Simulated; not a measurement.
Reactions of `O=C[SiH2]CS`.

Gas-phase electronic energies from the program, PBE0-D4/def2-TZVP geometries. CCSD(T)/CBS is the MP2 limit (def2-TZVPP, def2-QZVPP) plus CCSD(T) − MP2 in def2-TZVPP, frozen cores. This one scheme is used for every species. DFT in def2-TZVPP. For Se outer-core shells are correlated without core-valence functions, which leaves a few kJ/mol of doubt a bond. Scalar relativity is left out up to krypton. One conformer a species, not always the lowest.

| reaction | r2SCAN-D4 (kcal/mol) | MP2/CBS(def2) (kcal/mol) | HF/CBS(def2) (kcal/mol) | CCSD(T)/CBS(def2) (kcal/mol) |
| --- | --- | --- | --- | --- |
| `O=C[SiH2]CS` + `C=C(C)[SiH2][SiH3]` → `O=C[SiH2][SiH2][SiH3]` + `C=C(C)CS` | 0.8 | 3.2 | 2.9 | 1.9 |
| `O=C[SiH2]CS` → `CC(=S)[SiH2]O` | -36.4 | -40.2 | -34.4 | -37.3 |
| `O=C[SiH2]CS` + `F[SiH2]N[SiH3]` → `O=C[SiH2][SiH2]F` + `[SiH3]NCS` | 37.2 | 41.9 | 39.2 | 39.0 |
| `O=C[SiH2]CS` + `[SiH3][SiH2]Cl` → `[SiH3][SiH2]CS` + `O=C[SiH2]Cl` | 1.1 | 1.1 | 0.7 | 1.1 |
| `O=C[SiH2]CS` → `[SiH3]O/C=C\S` | -16.9 | -17.5 | -19.3 | -16.3 |
| `O=C[SiH2]CS` + H₂O → `O[SiH2]CS` + `C=O` | -26.1 | -26.5 | -31.6 | -25.7 |
| `O=C[SiH2]CS` + H₂ → `C[SiH2]C=O` + H₂S | -18.4 | -16.6 | -25.0 | -18.2 |
| `O=C[SiH2]CS` + CH₃NH₂ → `CN[SiH2]C=O` + CH₃SH | -12.2 | -12.3 | -16.6 | -12.1 |
| `O=C[SiH2]CS` + H₂Se → `SC[SiH2][SeH]` + `C=O` | -16.8 | -20.1 | -18.8 | -18.1 |
| `O=C[SiH2]CS` + NH₃ → `N[SiH2]C=O` + CH₃SH | -11.7 | -11.2 | -17.0 | -11.2 |

Largest T1 diagnostic: 0.016, for `O=C[SiH2][SiH2][SiH3]`.

Wall-clock times of runs on species here (2 to 15 atoms): PBE0-D4/def2-TZVPP single point (25 runs), 0.05 to 5.5 s each on 2 to 4 threads; CCSD(T)/def2-TZVPP single point (25 runs), 0.1 s to 18 min each on 2 to 4 threads, plus one NVIDIA H100 GPU for one of the runs. They ran on various AMD EPYC, Arm Neoverse and Intel Xeon processors (where recorded). Some hosts and some GPUs were shared with other jobs. The program was a development build.
